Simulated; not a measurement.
Results of a calculation; reference values are marked as such.
Problem. These are the eigenvalues of the occupied orbitals of an atom or ion with whole-number occupations (hartree). Code: a radial shooting solver on a logarithmic mesh with Libxc functionals. Model: Dirac Kohn-Sham, LDA (Slater exchange, Perdew-Wang correlation), spin-unpolarised, spherical densities, finite nucleus; Fermi nuclear charge, rms radius of each element as measured or else 0.836 A^(1/3) + 0.57 fm.

| orbital | eigenvalue |
|---|---|
| 1s1/2 | -4962.598 |
| 2s1/2 | -950.7495 |
| 2p1/2 | -920.4189 |
| 2p3/2 | -727.1071 |
| 3s1/2 | -245.5440 |
| 3p1/2 | -231.3508 |
| 3p3/2 | -186.0813 |
| 3d3/2 | -163.5015 |
| 3d5/2 | -154.6618 |
| 4s1/2 | -65.53830 |
| 4p1/2 | -58.95397 |
| 4p3/2 | -46.76944 |
| 4d3/2 | -36.28482 |
| 4d5/2 | -34.09713 |
| 4f5/2 | -20.27012 |
| 4f7/2 | -19.67040 |
| 5s1/2 | -15.76492 |
| 5p1/2 | -13.06838 |
| 5p3/2 | -9.94985 |
| 5d3/2 | -5.98414 |
| 5d5/2 | -5.51995 |
| 6s1/2 | -3.09807 |
| 6p1/2 | -2.28692 |
| 6p3/2 | -1.77566 |
| 5f5/2 | -1.23388 |
| 5f7/2 | -1.17010 |

Which element is it, and in what charge state? The configuration may be excited. Open shells, if any, fill j = l - 1/2 first.

Solution. Z = 98, californium, charge +3: Cf3+ in [Rn] 5f9. The list shows which subshells hold electrons but not how many an open one holds; the 1s level, -4962.6 hartree, gives Z - s = 99.6 by -(Z - s)^2/2, which with screening and relativity narrows Z to a few neighbours, and the depths of the outer levels then fix element, charge and occupations together.

The calculation behind this needed 0.22 s of wall time on one thread (processor not recorded).
